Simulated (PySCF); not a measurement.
## A survey of 19F NMR shifts

[PySCF 2.14: geometry from GFN2-xTB; σ from GIAO-PBE0/pcSseg-1; one conformer; no relativistic terms; rapidly exchanging positions averaged; isolated molecule]

Shieldings were converted by a linear fit to measured shifts: 19F (scatter 6.0 ppm rms, 7.0 ppm with the 5 outliers that the fit left out vs CFCl3, solution or neat liquid, with a term for F on sp3 carbon). A few per cent of atoms miss by over 2 rms, more outside the fitted compound classes.

(1) Give the 19F shifts of `CCC[C@@H]([SiH3])/C(F)=C/F`, `CC(C)[C@H]([SiH3])/C(F)=C/F`.

(2) Match the shifts -114.5, -226.5, -264.1 ppm to `FC(F)Cc1ccccc1`, `FC[Si@H](Cl)C1=C(Cl)CC1`, `F[C@@H]1C[Si@@H]1CC#CC1CC1`.

## Answers

(1) 
| compound | environment | δ (ppm) |
| --- | --- | --- |
| [CH3:1][CH2:2][CH2:3][C@@H:4]([SiH3:5])/[C:6]([F:7])=[CH:8]/[F:9] | F7: vinylic fluorine | -145.3 |
| [CH3:1][CH2:2][CH2:3][C@@H:4]([SiH3:5])/[C:6]([F:7])=[CH:8]/[F:9] | F9: vinylic fluorine | -160.5 |
| [CH3:1][CH:2]([CH3:3])[C@H:4]([SiH3:5])/[C:6]([F:7])=[CH:8]/[F:9] | F7: vinylic fluorine | -144.3 |
| [CH3:1][CH:2]([CH3:3])[C@H:4]([SiH3:5])/[C:6]([F:7])=[CH:8]/[F:9] | F9: vinylic fluorine | -162.1 |

(2) -114.5: FC(F)Cc1ccccc1 (fluorine of a CF2 group); -226.5: F[C@@H]1C[Si@@H]1CC#CC1CC1 (fluorine on an sp3 carbon); -264.1: FC[Si@H](Cl)C1=C(Cl)CC1 (fluorine on an sp3 carbon).

Cost: 5 timed runs behind this (PBE0/pcSseg-1 NMR shielding; inputs of 16 to 21 atoms) took 45 s to 2.1 min of wall time each (median 62 s), on one thread of various Arm Neoverse and Intel Xeon processors (where recorded). Some hosts were shared with other jobs.
